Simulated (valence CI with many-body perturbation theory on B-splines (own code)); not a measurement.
E1 transitions of Lv CXI

Method: relativistic CI+MBPT: four valence electrons over a frozen Dirac-Fock core [He], a basis of 11 s, 11 p, 9 d, 7 f, 5 g, 2 h, 1 i functions for each j, with the one-electron correlation potential Σ1 (screened to all orders), the two-electron term Σ2, the three-electron term Σ3, Breit, model QED; selected single and double excitations, second order for the rest (own B-spline code, finite nucleus).

No measured spectrum was set against this ion. As an estimate, large intervals hold to a few tenths of a per cent, small ones and those within an open d or f shell to about a per cent. Among the levels kept, up to 300 cm⁻¹ of a level comes from second order outside the variational space, and about a tenth of that is noise between levels of different J, which matters for small intervals. The start configuration was taken from a lighter ion of the sequence.

Lines 101 to 150 of 237 in falling wavelength, among levels below 371570 × 10³ cm⁻¹, chosen from the strongest by gf and those to the six lowest levels. Wavelengths and rates use the calculated energies. Electric multipoles are in the length gauge, E1 and E2 with the static RPA response of the core. Weak lines are less certain than strong ones. Lines between different terms over intervals too small for the method are left out, as are lines whose strength nearly cancels. The highest levels of a list are the least certain.

Levels are named by their leading jj configuration (3d3/2^4 stands for four electrons in 3d with j = 3/2), which in mixed levels can hold well under half, so a name can repeat and another be missing. Letters in brackets count levels of one name in rising energy.

| λ vac (Å) | Upper | Lower | A (s⁻¹) | log gf | Branch % |
| --- | --- | --- | --- | --- | --- |
| 1.782 | (2s^2 2p1/2 4p1/2) J=1 | (2s^2 2p1/2 3d3/2) J=1 | 4.72e+13 | -1.17 | 4.2 |
| 1.777 | (2s 2p1/2^2 4p1/2) J=0 | (2s 2p1/2^2 3d3/2) J=1 | 2.79e+14 | -0.88 | 24.8 |
| 1.776 | (2s 2p1/2^2 4p1/2) J=1 | (2s 2p1/2^2 3d3/2) J=1 | 4.66e+13 | -1.18 | 1.6 |
| 1.776 | (2s 2p1/2^2 4p1/2) J=1 | (2s 2p1/2^2 3d3/2) J=2 | 2.31e+14 | -0.48 | 7.9 |
| 1.775 | (2s^2 2p1/2 4p1/2) J=1 | (2s^2 2p1/2 3d3/2) J=2 | 2.32e+14 | -0.48 | 20.4 |
| 1.774 | (2s 2p1/2^2 3p1/2) J=1 | (2s^2 2p3/2^2) J=2 | 1.68e+08 | -6.62 | 0.0 |
| 1.771 | (2s^2 2p1/2 4p1/2) J=0 | (2s^2 2p1/2 3d3/2) J=1 | 2.71e+14 | -0.89 | 24.2 |
| 1.765 | (2s 2p1/2^2 4s) J=1 | (2s 2p1/2^2 3p3/2) J=1 | 1.17e+14 | -0.79 | 6.6 |
| 1.760 | (2s 2p1/2^2 4s) J=1 | (2s 2p1/2^2 3p3/2) J=2 | 5.89e+14 | -0.09 | 33.2 |
| 1.760 | (2s^2 2p1/2 4s) J=0 | (2s^2 2p1/2 3p3/2) J=1 | 7.07e+14 | -0.48 | 40.0 |
| 1.759 | (2s^2 2p1/2 4s) J=1 | (2s^2 2p1/2 3p3/2) J=1 | 1.18e+14 | -0.79 | 6.1 |
| 1.758 | (2s 2p1/2^2 4s) J=0 | (2s 2p1/2^2 3p3/2) J=1 | 7.01e+14 | -0.49 | 40.5 |
| 1.758 | (2s^2 2p1/2 4s) J=1 | (2s^2 2p1/2 3p3/2) J=2 | 5.92e+14 | -0.08 | 30.6 |
| 1.682 | (2s 2p1/2^2 4s) J=1 | (2s^2 2p1/2 3d3/2) J=1 | 7.26e+11 | -3.03 | 0.0 |
| 1.676 | (2s 2p1/2^2 4s) J=0 | (2s^2 2p1/2 3d3/2) J=1 | 4.46e+12 | -2.73 | 0.3 |
| 1.641 | (2s 2p1/2^2 4p1/2) J=0 | (2s^2 2p1/2 3p3/2) J=1 | 1.04e+12 | -3.38 | 0.1 |
| 1.157 | (2s^2 2p1/2 4p1/2) J=1 | (2s 2p1/2^2 3p1/2) J=0 | 1.22e+12 | -3.13 | 0.1 |
| 1.156 | (2s^2 2p1/2 4s) J=1 | (2s 2p1/2^2 3s) J=0 | 1.67e+12 | -3.00 | 0.1 |
| 1.155 | (2s^2 2p1/2 3d3/2) J=2 | (2s^2 2p3/2^2) J=2 | 8.19e+09 | -5.09 | 0.0 |
| 1.153 | (2s^2 2p1/2 3d3/2) J=1 | (2s^2 2p3/2^2) J=2 | 2.02e+08 | -6.92 | 0.0 |
| 1.145 | (2s^2 2p1/2 4s) J=0 | (2s 2p1/2^2 3s) J=1 | 2.89e+12 | -3.25 | 0.2 |
| 1.124 | (2s^2 2p1/2 4s) J=1 | (2s^2 2p1/2 3p1/2) J=0 | 5.54e+13 | -1.50 | 2.9 |
| 1.119 | (2s 2p1/2^2 3p3/2) J=2 | (2s^2 2p3/2^2) J=2 | 9.69e+06 | -8.04 | 0.0 |
| 1.117 | (2s 2p1/2^2 3p3/2) J=1 | (2s^2 2p3/2^2) J=2 | 1.72e+09 | -6.01 | 0.0 |
| 1.114 | (2s 2p1/2^2 4s) J=1 | (2s 2p1/2^2 3p1/2) J=0 | 5.42e+13 | -1.52 | 3.1 |
| 1.113 | (2s 2p1/2^2 4s) J=1 | (2s 2p1/2^2 3p1/2) J=1 | 1.09e+14 | -1.22 | 6.2 |
| 1.110 | (2s 2p1/2^2 4s) J=0 | (2s 2p1/2^2 3p1/2) J=1 | 1.59e+14 | -1.53 | 9.2 |
| 1.110 | (2s^2 2p1/2 4s) J=0 | (2s^2 2p1/2 3p1/2) J=1 | 1.62e+14 | -1.52 | 9.2 |
| 1.110 | (2s^2 2p1/2 4s) J=1 | (2s^2 2p1/2 3p1/2) J=1 | 1.09e+14 | -1.22 | 5.6 |
| 1.104 | (2s 2p1/2^2 4p1/2) J=1 | (2s 2p1/2^2 3s) J=0 | 2.71e+14 | -0.83 | 9.3 |
| 1.094 | (2s^2 2p1/2 4p1/2) J=1 | (2s^2 2p1/2 3s) J=1 | 5.63e+14 | -0.52 | 49.5 |
| 1.094 | (2s^2 2p1/2 4p1/2) J=1 | (2s^2 2p1/2 3s) J=0 | 2.80e+14 | -0.82 | 24.6 |
| 1.094 | (2s 2p1/2^2 4p1/2) J=0 | (2s 2p1/2^2 3s) J=1 | 8.30e+14 | -0.83 | 73.8 |
| 1.093 | (2s 2p1/2^2 4p1/2) J=1 | (2s 2p1/2^2 3s) J=1 | 5.57e+14 | -0.52 | 19.1 |
| 1.090 | (2s^2 2p1/2 4p1/2) J=0 | (2s^2 2p1/2 3s) J=1 | 8.27e+14 | -0.83 | 74.0 |
| 1.075 | (2s^2 2p1/2 3d5/2) J=3 | (2s^2 2p3/2^2) J=2 | 3.25e+08 | -6.40 | 0.0 |
| 1.075 | (2s^2 2p1/2 3d5/2) J=2 | (2s^2 2p3/2^2) J=2 | 2.11e+09 | -5.74 | 0.0 |
| 1.074 | (2s 2p1/2^2 4p1/2) J=1 | (2s^2 2p1/2 3p1/2) J=0 | 7.86e+12 | -2.39 | 0.3 |
| 1.055 | (2s 2p1/2^2 4s) J=1 | (2s^2 2p1/2 3s) J=0 | 8.59e+11 | -3.37 | 0.0 |
| 0.9344 | (2s^2 2p3/2^2) J=2 | (2s 2p1/2^2 2p3/2) J=1 | 1.55e+13 | -1.99 | 29.7 |
| 0.9307 | (2s 2p3/2^3) J=2 | (2p1/2^2 2p3/2^2) J=2 | 1.59e+13 | -1.99 | 1.1 |
| 0.9273 | (2s 2p3/2^3) J=1 | (2p1/2^2 2p3/2^2) J=0 | 1.05e+13 | -2.39 | 0.3 |
| 0.9254 | (2s^2 2p3/2^2) J=0 | (2s 2p1/2^2 2p3/2) J=1 | 3.27e+13 | -2.38 | 60.8 |
| 0.9220 | (2s^2 2p3/2^2) J=2 | (2s 2p1/2^2 2p3/2) J=2 | 1.62e+13 | -1.99 | 31.0 |
| 0.9184 | (2s 2p3/2^3) J=1 | (2p1/2^2 2p3/2^2) J=2 | 2.76e+13 | -1.98 | 0.8 |
| 0.8705 | (2s 2p1/2 2p3/2^2) J=2 [a] | (2s^2 2p1/2 2p3/2) J=2 | 1.22e+13 | -2.16 | 2.4 |
| 0.8701 | (2s 2p1/2 2p3/2^2) J=2 [a] | (2s^2 2p1/2 2p3/2) J=1 | 4.71e+14 | -0.57 | 93.9 |
| 0.8687 | (2s 2p1/2 2p3/2^2) J=3 | (2s^2 2p1/2 2p3/2) J=2 | 4.69e+14 | -0.43 | 99.1 |
| 0.8641 | (2p1/2^2 2p3/2^2) J=2 | (2s 2p1/2^2 2p3/2) J=1 | 1.41e+15 | -0.10 | 48.9 |
| 0.8610 | (2s 2p3/2^3) J=2 | (2s^2 2p3/2^2) J=2 | 1.45e+15 | -0.09 | 96.8 |

Cost: the run behind this needed 2.5 min of wall time on one thread of Arm Neoverse V2. The host was shared with other jobs, which can slow a run.
